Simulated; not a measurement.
Si3C6F6, a cluster: single points at one geometry.

```yaml
crystal:
  periodic: [false, false, false]
  atoms:
    - {symbol: F, position_ang: [-2.536590, -1.049440, 2.685531]}
    - {symbol: Si, position_ang: [-1.689904, -1.515732, 1.407751]}
    - {symbol: F, position_ang: [-2.038487, -3.053948, 1.125963]}
    - {symbol: C, position_ang: [0.092948, -1.259963, 1.648480]}
    - {symbol: C, position_ang: [1.229690, -0.827021, 1.455782]}
    - {symbol: Si, position_ang: [2.580487, 0.110346, 0.682136]}
    - {symbol: F, position_ang: [3.244286, 1.151571, 1.703052]}
    - {symbol: F, position_ang: [3.741838, -0.852947, 0.143261]}
    - {symbol: C, position_ang: [1.716768, 0.952986, -0.676476]}
    - {symbol: C, position_ang: [0.792945, 1.296989, -1.414678]}
    - {symbol: Si, position_ang: [-0.890529, 1.405416, -2.089955]}
    - {symbol: F, position_ang: [-1.453989, 2.904670, -2.047307]}
    - {symbol: F, position_ang: [-0.956916, 0.901907, -3.609529]}
    - {symbol: C, position_ang: [-1.809911, 0.306160, -0.972723]}
    - {symbol: C, position_ang: [-2.022628, -0.470984, -0.041298]}
basis:
  gaussian: {orbitals: def2-TZVP, initial_orbitals: start.molden}
hamiltonian: {xc: r2scan, dispersion: d4}
scf: {omitted_lower_state_checks: [starts]}
output: {forces: true, orbitals: {seedname: orbitals}}
```

The file start.molden holds the orbitals of an earlier run on this structure, at another level or in another basis.

```sh
$ dft run in.yaml --threads 4 --pin off --events-out ev --progress --plain --max-ram 6963MiB
```

Output, abridged:

```
Functional definition: r2SCAN
2772 factors; their error is unknown
mean field evaluation 1: about -46161.9777 eV, gradient 1.0e1 eV
mean field evaluation 2: about -46162.0687 eV, gradient 1.4e-1 eV
mean field evaluation 4: about -46162.0455 eV, gradient 6.6e-4 eV
mean field -46162.04551831 eV, -1696.4238830398 hartree, gradient 2.7e-5 eV, S^2 0.000000; 0 other end points of the search recorded, 0 dependent functions left out
reference -46162.04553365 eV, -1696.4238836035 hartree; 66, 66 occupied and 417, 417 virtual orbitals, 2772 factors
Total energy: -46162.22833586 eV, -1696.4306014608 hartree
Atom 0 at    -2.536590    -1.049440     2.685531 Å, force     0.559841    -0.311051    -0.846142 eV/Å
Atom 1 at    -1.689904    -1.515732     1.407751 Å, force    -0.570147    -0.511275     0.475013 eV/Å
Atom 2 at    -2.038487    -3.053948     1.125963 Å, force     0.229349     1.018802     0.188472 eV/Å
Atom 3 at     0.092948    -1.259963     1.648480 Å, force     0.754729     0.336035    -0.189131 eV/Å
Atom 4 at     1.229690    -0.827021     1.455782 Å, force    -0.804184    -0.258493     0.073576 eV/Å
Atom 5 at     2.580487     0.110346     0.682136 Å, force     0.870709     0.037416     0.230074 eV/Å
Atom 6 at     3.244286     1.151571     1.703052 Å, force    -0.437561    -0.690748    -0.676739 eV/Å
Atom 7 at     3.741838    -0.852947     0.143261 Å, force    -0.767581     0.639329     0.358400 eV/Å
Atom 8 at     1.716768     0.952986    -0.676476 Å, force    -0.679699     0.192604    -0.467506 eV/Å
Atom 9 at     0.792945     1.296989    -1.414678 Å, force     0.586416    -0.275939     0.545443 eV/Å
Atom 10 at    -0.890529     1.405416    -2.089955 Å, force    -0.300442     0.474610    -0.704698 eV/Å
Atom 11 at    -1.453989     2.904670    -2.047307 Å, force     0.372779    -0.993185    -0.031011 eV/Å
Atom 12 at    -0.956916     0.901907    -3.609529 Å, force     0.043139     0.335626     1.006109 eV/Å
Atom 13 at    -1.809911     0.306160    -0.972723 Å, force    -0.074706    -0.528799     0.658359 eV/Å
Atom 14 at    -2.022628    -0.470984    -0.041298 Å, force     0.217360     0.535069    -0.620219 eV/Å
Dipole moment:    -0.000006    -0.000127    -0.000181 e Å
Checks for a lower state left out: starts
```

Hardware: 4 threads of Arm Neoverse V1 on a shared host. Wall time 24 s, peak host memory 1.4 GiB.

Geometry: r2SCAN-D4/def2-SVP.
